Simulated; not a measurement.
Results of a calculation; reference values are marked as such.
Ionisation ladder of polonium, from Po XLV to Po LXVI. Each ion is in the ground configuration listed by NIST, and IE = E(next ion) - E(this ion). Code: a radial shooting solver on a logarithmic mesh with Libxc functionals. Model: Dirac Kohn-Sham, relativistic LDA (MacDonald-Vosko exchange, VWN5 correlation), spin-unpolarised, spherical densities, finite nucleus; open shells fill j = l - 1/2 first; Fermi nuclear charge, rms radius 5.5628 fm.

| species | configuration | IE, Delta-SCF (eV) | <r> HOMO (bohr) | IE, NIST (eV) | kind | error (eV) |
|---|---|---|---|---|---|---|
| Po XLV | [Kr] 4d4 | 2282.0 | 0.348 | 2281 | theory | +1.0 |
| Po XLVI | [Kr] 4d3 | 2348.5 | 0.345 | 2345 | theory | +3.5 |
| Po XLVII | [Kr] 4d2 | 2415.6 | 0.343 | 2414 | theory | +1.6 |
| Po XLVIII | [Kr] 4d1 | 2483.2 | 0.341 | 2480 | theory | +3.2 |
| Po XLIX | [Kr] | 2740.6 | 0.353 | 2740 | theory | +0.6 |
| Po L | [Ar] 3d10 4s2 4p5 | 2806.4 | 0.351 | 2803 | theory | +3.4 |
| Po LI | [Ar] 3d10 4s2 4p4 | 2872.3 | 0.349 | 2873 | theory | -0.7 |
| Po LII | [Ar] 3d10 4s2 4p3 | 2938.5 | 0.347 | 2938 | theory | +0.5 |
| Po LIII | [Ar] 3d10 4s2 4p2 | 3201.6 | 0.324 | 3194 | theory | +7.6 |
| Po LIV | [Ar] 3d10 4s2 4p1 | 3272.6 | 0.322 | 3268 | theory | +4.6 |
| Po LV | [Ar] 3d10 4s2 | 3461.0 | 0.326 | 3450 | theory | +11.0 |
| Po LVI | [Ar] 3d10 4s1 | 3528.9 | 0.325 | 3524 | semi-emp. | +4.7 |
| Po LVII | [Ar] 3d10 | 5780.4 | 0.152 | 5785 | theory | -4.6 |
| Po LVIII | [Ar] 3d9 | 5932.6 | 0.151 | 5930 | theory | +2.6 |
| Po LIX | [Ar] 3d8 | 6086.2 | 0.150 | 6084 | theory | +2.2 |
| Po LX | [Ar] 3d7 | 6241.3 | 0.149 | 6248 | theory | -6.7 |
| Po LXI | [Ar] 3d6 | 6397.8 | 0.148 | 6405 | theory | -7.2 |
| Po LXII | [Ar] 3d5 | 6555.7 | 0.147 | 6557 | theory | -1.3 |
| Po LXIII | [Ar] 3d4 | 6854.9 | 0.142 | 6856 | theory | -1.1 |
| Po LXIV | [Ar] 3d3 | 7020.1 | 0.141 | 7015 | theory | +5.1 |
| Po LXV | [Ar] 3d2 | 7186.8 | 0.140 | 7191 | theory | -4.2 |
| Po LXVI | [Ar] 3d1 | 7354.8 | 0.139 | 7350 | theory | +4.8 |

Reference values: NIST Atomic Spectra Database (exp. = measured, semi-emp. = semi-empirical, theory = theoretical value adopted there). Errors are taken from the NIST values before rounding. The ionisation energy per charge of the ion left behind rises most, in proportion, at Po LVII ([Ar] 3d10), from 63.015 to 101.41 eV. Spin polarisation and multiplet splitting are left out, so open shells lie too high by an amount that depends on their filling.

Beside tabulated values, note that spin-unpolarised runs miss the spin-polarisation part of the exchange energy of open shells.

Timing: 23 timed runs behind this needed 0.06 to 0.1 s of wall time each (median 0.07 s), on one thread (processor not recorded).
